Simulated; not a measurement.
Input:

Input:
```yaml
crystal:
  periodic: [false, false, false]
  atoms:
    - {symbol: Te, position_ang: [-0.00000000, -0.00000000, -0.55241785]}
    - {symbol: Cl, position_ang: [0.00000000, 0.00000000, 1.68974872]}
basis:
  gaussian:
    orbitals: def2-TZVPD
hamiltonian:
  xc: {name: r2SCAN}
total_charge: 1
output: {forces: true}
```

Predict the final energy of TeCl⁺, run here as a restricted closed-shell singlet.

-727.94626 Eh (r2SCAN/def2-TZVPD). The basis has 105 functions. This singlet has one of the two π* orbitals doubly occupied and the other empty. TeCl⁺ is valence-isoelectronic with O₂, so its ground state is expected to be a triplet, which this run did not compute.
